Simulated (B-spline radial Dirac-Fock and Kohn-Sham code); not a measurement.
## Core and valence levels of Ds¹⁰³⁺

System: darmstadtium as Ds¹⁰³⁺, [He] 2s2 2p3 (predicted ground configuration); nuclear rms radius 6.0522 fm (A = 282).

Calculated with an atomic code on a B-spline grid, using relaxed Dirac-Fock hole states (ΔSCF) with Breit and QED corrections and a finite nucleus. Electron correlation is not included. Energies are counted from the vacuum level.

All terms are in eV, carry their sign (relaxation lowers the binding energy) and add up to the binding energy; ⟨r⟩ is the mean radius of the orbital in the initial state.

```csv
subshell,−ε (Koopmans),relaxation,Gaunt,retardation,self-energy,vacuum polarisation,binding energy,⟨r⟩ (bohr)
1s,197911.2,-23.14,-827.57,45.48,-755.57,255.13,196605.5,0.010
2s,50106.0,-2.41,-110.64,8.80,-150.21,50.73,49902.3,0.041
2p,42645.2,-2.39,-119.82,25.48,-22.74,3.90,42529.6,0.044
```

For the deepest level, K (1s), the Breit terms make up -0.398 % of the binding energy, QED -0.255 % and orbital relaxation -0.012 %.

Going to the tabulated ground configuration of the next ion removes an electron from L2,3 (2p), computed at 42529.6 eV. NIST lists 39100 ± 500 eV as the ionisation energy of this species (theoretical), -3429.63 eV from the computed value. Where a p, d or f shell is open in either ion the computed value averages over both j values and all terms, while the table refers to the lowest levels; that difference holds spin-orbit splitting (largest in heavy or highly charged ions), term energies where several electrons share open shells, and correlation, and it can reach 10 % or more.
